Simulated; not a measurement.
Results of a calculation; reference values are marked as such.
All-electron atom: Ru26+ in [Ar].

Code: a radial shooting solver on a logarithmic mesh with Libxc functionals. Model: Dirac Kohn-Sham, PBE, spin-unpolarised, spherical densities, finite nucleus; Fermi nuclear charge, rms radius 4.4809 fm.

Energy parts (eV):
part                       energy
total                 -111199.577
kinetic                116237.375
electron-nucleus      -246296.122
Hartree                 21433.179
exchange-correlation    -2574.009

Orbitals (lengths in bohr, moments of r in powers of bohr; r(90%) holds 90 % of the orbital's charge):
orbital  occ.  eigenvalue (eV)  r(90%)  <1/r>
1s1/2       2        -23113.03  0.0599  45.87
2s1/2       2        -4323.023   0.222  10.59
2p1/2       2        -4092.145   0.200  10.54
2p3/2       4        -3959.466   0.206  9.990
3s1/2       2        -1532.151   0.529  4.088
3p1/2       2        -1448.502   0.519  4.021
3p3/2       4        -1418.843   0.530  3.886

The highest occupied level is 3p3/2 at -1418.8 eV. Summed over all electrons, <r^2> = 1.339 bohr^2, which gives a Langevin (diamagnetic) susceptibility term of -1.06 x 10^-6 cm^3/mol. The density falls to 0.001 e/bohr^3 at r = 1.02 bohr. The electron density at the nucleus is 1.104e+05 e/bohr^3.

Time and hardware: the calculation behind this took 0.05 s of wall time on one thread (processor not recorded).
